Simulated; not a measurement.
Values are calculated unless marked as measured or tabulated.
All-electron atom: Es+ in [Rn] 5f10 7p2 (not the ground configuration).

Code: a radial shooting solver on a logarithmic mesh with Libxc functionals. Model: scalar-relativistic Kohn-Sham, PBE, spin-polarised, spherical densities, point nucleus; open shells are filled with parallel spins first (spin-orbit coupling, left out, can overturn this in heavy ions).

Energy parts (hartree):
total: -33830.3695
kinetic: 41332.1421
electron-nucleus: -87017.4038
Hartree: 12394.8961
exchange-correlation: -540.0039

Orbitals (lengths in bohr, moments of r in powers of bohr; r(max) is where P^2 peaks):
| orbital | occ. | eigenvalue (hartree) | r(max) | <r^2> |
|---|---|---|---|---|
| 1s up | 1 | -5122.575 | 0.007034 | 0.0002103 |
| 1s down | 1 | -5122.575 | 0.007034 | 0.0002103 |
| 2s up | 1 | -986.2006 | 0.04287 | 0.003113 |
| 2s down | 1 | -986.1998 | 0.04287 | 0.003113 |
| 2p up | 3 | -794.4248 | 0.03757 | 0.002917 |
| 2p down | 3 | -794.4238 | 0.03757 | 0.002917 |
| 3s up | 1 | -255.1332 | 0.1221 | 0.01999 |
| 3s down | 1 | -255.1124 | 0.1221 | 0.01999 |
| 3p up | 3 | -202.8627 | 0.1269 | 0.02219 |
| 3p down | 3 | -202.8405 | 0.1269 | 0.02219 |
| 3d up | 5 | -162.9882 | 0.1042 | 0.01861 |
| 3d down | 5 | -162.9706 | 0.1042 | 0.01861 |
| 4s up | 1 | -68.12936 | 0.2709 | 0.09081 |
| 4s down | 1 | -68.11595 | 0.2709 | 0.09082 |
| 4p up | 3 | -51.13203 | 0.2936 | 0.1086 |
| 4p down | 3 | -51.12100 | 0.2936 | 0.1086 |
| 4d up | 5 | -35.94530 | 0.2960 | 0.1175 |
| 4d down | 5 | -35.93291 | 0.2961 | 0.1174 |
| 4f up | 7 | -20.49231 | 0.2536 | 0.1117 |
| 4f down | 7 | -20.47241 | 0.2536 | 0.1117 |
| 5s up | 1 | -16.06768 | 0.5527 | 0.3726 |
| 5s down | 1 | -16.00519 | 0.5522 | 0.3716 |
| 5p up | 3 | -10.65078 | 0.6191 | 0.4814 |
| 5p down | 3 | -10.57091 | 0.6183 | 0.4800 |
| 5d up | 5 | -5.48206 | 0.6908 | 0.6502 |
| 5d down | 5 | -5.38926 | 0.6895 | 0.6488 |
| 5f up | 7 | -0.78083 | 0.8416 | 1.441 |
| 5f down | 3 | -0.69017 | 0.8409 | 1.493 |
| 6s up | 1 | -2.73563 | 1.155 | 1.768 |
| 6s down | 1 | -2.65303 | 1.158 | 1.789 |
| 6p up | 3 | -1.44718 | 1.398 | 2.786 |
| 6p down | 3 | -1.38714 | 1.407 | 2.841 |
| 7p up | 2 | -0.29056 | 3.906 | 20.64 |

The highest occupied level is 7p up at -7.907 eV. Spin moment in Bohr magnetons: 6. Summed over all electrons, <r^2> = 90.36 bohr^2, which gives a Langevin (diamagnetic) susceptibility term of -71.6 x 10^-6 cm^3/mol.

Cost: the calculation behind this took 0.36 s of wall time on one thread (processor not recorded).
